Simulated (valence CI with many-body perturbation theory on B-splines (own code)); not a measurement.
Which ion has this spectrum?

A relativistic CI+MBPT calculation for an atom or ion with 6 electrons gives these levels (eV):

```
J  Parity      E     g
0    even      0      
1    even   5479  1.44
2    even   5494  1.10
2     odd   5972  1.44
1     odd   6104  1.10
2    even  11038  1.27
0    even  11135      
2     odd  11419  1.52
3     odd  11464  1.26
0     odd  11577      
1     odd  11610  1.28
2     odd  11612  1.01
1     odd  11620  1.24
2    even  12133  1.27
```

The energies are calculated, and their last digits are not significant.

**Question.** Which is it?
A. Am89+
B. Fm94+
C. Bk91+
D. Cf92+

**Answer.** D. Cf92+, ground level (2s^2 2p1/2^2) J=0.

Run time: the run behind this took 94 s on one thread of Arm Neoverse V1. The host was shared, so the time is rough.
